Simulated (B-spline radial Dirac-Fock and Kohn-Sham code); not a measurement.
# Photoemission from Bh⁷⁺ at 8480 eV, detector at θ = 45°, φ = 0°

System: bohrium as Bh⁷⁺, 1s2 2s2 2p6 3s2 3p6 3d10 4s2 4p6 4d10 4f14 5s2 5p6 5d10 5f14 6s2 6p6 (predicted ground configuration). The computed values come from a radial finite-basis atomic code: Dirac-Hartree-Slater photoionisation with a Latter tail; cross sections with all multipoles, angular parameters from the dipole term and its interference with E2. Thresholds are orbital energies of the model. For linearly polarised light dσ/dΩ = σ/(4π) [1 + β P₂(cos θ) + (δ + γ cos²θ) sin θ cos φ], with θ from the polarisation vector and φ the angle between the beam and the projection of the electron momentum on the plane normal to the polarisation. The dipole factor is 1 + βP₂ and the non-dipole term is the rest of the bracket. Open shells are filled statistically over j.

| subshell | threshold (eV) | σ (kb) | β | γ | δ | dipole factor | non-dipole term | dσ/dΩ (kb/sr) |
| --- | --- | --- | --- | --- | --- | --- | --- | --- |
| 3p3/2 | 6600.4 | 29.3 | 1.17 | 0.16 | 0.031 | 1.292 | +0.078 | 3.20 |
| 3d3/2 | 5895.5 | 37.9 | 1.02 | -0.25 | 0.072 | 1.255 | -0.036 | 3.68 |
| 3d5/2 | 5527.7 | 48.0 | 1.19 | -0.03 | 0.067 | 1.298 | +0.038 | 5.11 |
| 4s | 2598.2 | 2.58 | 1.48 | 0.74 | -0.011 | 1.370 | +0.253 | 0.333 |
| 4p1/2 | 2383.4 | 3.44 | 1.65 | 0.13 | -0.026 | 1.412 | +0.026 | 0.394 |
| 4p3/2 | 1813.0 | 8.35 | 1.61 | -0.05 | 0.014 | 1.403 | -0.009 | 0.926 |
| 4d3/2 | 1473.3 | 7.80 | 1.41 | 0.38 | 0.093 | 1.351 | +0.200 | 0.963 |
| 4d5/2 | 1376.3 | 9.95 | 1.36 | 0.58 | 0.079 | 1.340 | +0.260 | 1.27 |
| 4f5/2 | 927.9 | 2.83 | 1.01 | 1.26 | 0.268 | 1.253 | +0.634 | 0.424 |
| 4f7/2 | 899.7 | 3.36 | 0.96 | 1.30 | 0.274 | 1.240 | +0.655 | 0.506 |
| 5s | 712.1 | 0.822 | 1.52 | 0.49 | -0.013 | 1.380 | +0.164 | 0.101 |
| 5p1/2 | 618.1 | 1.03 | 1.71 | 0.04 | -0.025 | 1.428 | -0.002 | 0.117 |
| 5p3/2 | 460.2 | 2.29 | 1.67 | -0.03 | 0.017 | 1.417 | +0.003 | 0.259 |
| 5d3/2 | 321.6 | 1.80 | 1.46 | 0.49 | 0.089 | 1.364 | +0.237 | 0.230 |
| 5d5/2 | 298.5 | 2.27 | 1.37 | 0.67 | 0.078 | 1.343 | +0.293 | 0.295 |
| 5f5/2 | 137.8 | 0.487 | 1.00 | 1.28 | 0.258 | 1.251 | +0.636 | 0.0731 |
| 5f7/2 | 133.3 | 0.570 | 0.95 | 1.33 | 0.265 | 1.237 | +0.657 | 0.0859 |
| 6s | 193.4 | 0.195 | 1.53 | 0.43 | -0.014 | 1.382 | +0.144 | 0.0237 |
| 6p1/2 | 160.9 | 0.220 | 1.72 | 0.03 | -0.024 | 1.431 | -0.005 | 0.0250 |
| 6p3/2 | 129.0 | 0.450 | 1.68 | -0.02 | 0.018 | 1.420 | +0.006 | 0.0511 |
